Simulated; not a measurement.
The numbers below are computed, except where a source is named.
All-electron atom: Fr IV in [Hg] 6p4. Code: a radial shooting solver on a logarithmic mesh with Libxc functionals. Model: scalar-relativistic Kohn-Sham, PBE, spin-polarised, spherical densities, finite nucleus; open shells are filled with parallel spins first (spin-orbit coupling, left out, can overturn this in heavy ions); Fermi nuclear charge, rms radius 5.6951 fm.

Normalised radial functions P(r) = r R(r), r in bohr:

| r | 5p down | 6s down | 6p down |
|---|---|---|---|
| 0.001889 | 0.0112 | 0.0766 | 0.0044 |
| 0.002957 | 0.0229 | 0.0959 | 0.0090 |
| 0.004629 | 0.0460 | 0.1107 | 0.0180 |
| 0.007187 | 0.0887 | 0.1096 | 0.0347 |
| 0.01125 | 0.1629 | 0.0749 | 0.0638 |
| 0.01747 | 0.2660 | -0.0068 | 0.1041 |
| 0.02734 | 0.3578 | -0.1205 | 0.1400 |
| 0.04279 | 0.3045 | -0.1685 | 0.1187 |
| 0.06644 | -0.0358 | -0.0217 | -0.0151 |
| 0.104 | -0.4734 | 0.2226 | -0.1854 |
| 0.1628 | -0.2366 | 0.0860 | -0.0872 |
| 0.2527 | 0.6193 | -0.3235 | 0.2452 |
| 0.3955 | 0.3341 | 0.0054 | 0.0943 |
| 0.6142 | -1.0206 | 0.5057 | -0.4053 |
| 0.9613 | -1.1322 | -0.2174 | -0.0770 |
| 1.505 | -0.3398 | -0.9211 | 0.7051 |
| 2.336 | -0.0291 | -0.5511 | 0.7104 |
| 3.656 | -0.0004 | -0.0960 | 0.2320 |
| 5.677 | 0.0000 | -0.0037 | 0.0210 |

5p down: eigenvalue -171.35 eV, 3 radial nodes at r = 0.0642, 0.184, 0.442 bohr, <r> = 0.847 bohr, 90 % of the charge inside 1.21 bohr. 6s down: eigenvalue -53.786 eV, 5 radial nodes at r = 0.0170, 0.0690, 0.177, 0.394, 0.879 bohr, <r> = 1.70 bohr, 90 % of the charge inside 2.42 bohr. 6p down: eigenvalue -35.901 eV, 4 radial nodes at r = 0.0641, 0.183, 0.427, 1.00 bohr, <r> = 2.08 bohr, 90 % of the charge inside 2.98 bohr.

The calculation behind this took 0.29 s on one thread (processor not recorded).
